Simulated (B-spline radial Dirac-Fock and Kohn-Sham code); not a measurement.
**Relativistic shifts of the levels of At⁺**

System: At⁺, [Xe] 4f14 5d10 6s2 6p4.

Both columns are ΔSCF binding energies of the configuration average from a radial atomic solver: non-relativistic Hartree-Fock with a point nucleus, and Dirac-Fock with a finite nucleus and the Coulomb interaction alone, averaged over the two j levels with weights 2j+1.

```
shell  Hartree-Fock (eV)  Dirac-Fock (eV)  shift (eV)  shift (%)
   1s            85712.3          96295.2   +10582.89     +12.35
   2s            14705.1          17579.0    +2873.86     +19.54
   2p            14158.2          15134.8     +976.59      +6.90
   3s             3625.9           4352.4     +726.48     +20.04
   3p             3363.8           3638.7     +274.87      +8.17
   3d             2879.7           2852.4      -27.29      -0.95
   4s              879.0           1066.5     +187.44     +21.32
   4p              761.0            826.7      +65.66      +8.63
   4d              543.9            532.5      -11.35      -2.09
   4f              245.5            219.0      -26.44     -10.77
   5s              179.5            216.8      +37.31     +20.78
   5d              60.92            55.42       -5.51      -9.04
   6s              27.88            32.85       +4.97     +17.82
   6p              17.77            18.11       +0.35      +1.96
```

Relativity binds 1s, 2s, 2p, 3s, 3p, 4s, 4p, 5s, 6s, 6p more strongly, among those listed most of all 4s in relative terms, and 3d, 4d, 4f, 5d more weakly, because the contracted s and p shells screen the nucleus better.

Values without a named source are computed, but for edge energies of neutral atoms, which are taken from tables.
